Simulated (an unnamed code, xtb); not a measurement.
Relative energy of two structures of H2SeSiZn

Structure X: a singlet given by its coordinates. Structure Y: a singlet given by its coordinates. Both are gas-phase species (loosely bound parts included), relaxed with B3LYP-D3(BJ)/def2-SVP.

X (Å):

```xyz
5

Se   -1.7257    2.0957    0.4314
Si   -2.0840    1.0883    2.2473
Zn    0.3911    1.0797    3.6998
H    -2.7200    1.7055    3.4506
H    -2.1129   -0.3977    2.4037
```

Close contacts (Å): Se1–Si2 2.11, Si2–Zn3 2.87, Si2–H4 1.49, Si2–H5 1.49.

Y (Å):

```yaml
atoms:
  - { symbol: Se, position_ang: [-1.9097, 1.0938, 1.1251] }
  - { symbol: Si, position_ang: [-1.8158, -0.4524, 2.8120] }
  - { symbol: Zn, position_ang: [-1.3114, 2.7314, 2.6704] }
  - { symbol: H, position_ang: [-0.9160, 3.8064, 3.6978] }
  - { symbol: H, position_ang: [-2.2031, -1.6144, 1.8927] }
```

Close contacts (Å): Se1–Si2 2.29, Se1–Zn3 2.33, Si2–H5 1.53, Zn3–H4 1.54.

Energies in hartree; the thermal terms are from B3LYP-D3(BJ)/def2-SVP harmonic frequencies (ideal gas, rigid rotor, one conformer each, 298.15 K, 1 atm) and include the zero-point energy:

```
                                X            Y
E, CCSD(T)/def2-TZVP  −4468.771180  −4468.771347
   zero-point energy      0.017170      0.014785
        H(298 K) − E      0.023433      0.021239
        G(298 K) − E     −0.014747     −0.016426
```

Problem. Work out ΔE, ΔE₀, ΔH and ΔG for X → Y in kJ/mol (1 Eh = 2625.50 kJ/mol) and the equilibrium ratio [Y]/[X].

Solution. 1. ΔE = −4468.771347 − (−4468.771180) = −0.000167 Eh = −0.44 kJ/mol.
2. ΔE₀ = ΔE + ΔZPE = −0.000167 + (−0.002385) Eh = −6.70 kJ/mol.
3. ΔH = ΔE + (−0.002194) Eh = −6.20 kJ/mol.
4. ΔG = ΔE + (−0.001679) Eh = −4.85 kJ/mol, so ΔS = (ΔH − ΔG)/T = −4.5 J/(mol K).
5. kT = 0.9442 mEh, so K = [Y]/[X] = exp(−ΔG/kT) = exp(+1.96) ≈ 7.1.

Structure Y is favoured at this temperature. An error of 4 kJ/mol in ΔG would change K by a factor of 5. Mirror images and further conformers aren't counted.

Other levels gave ΔE = +2.6 (B3LYP-D3(BJ)/def2-SVP); −9.4 (HF/def2-TZVP); −0.7 (MP2/def2-TZVP) kJ/mol. The correlated steps freeze 19 core orbitals; the filled d shell of Se is correlated; the last core shell of Zn is correlated, in a basis made for valence electrons. Programs: unnamed code.

The unnamed code was a development build.
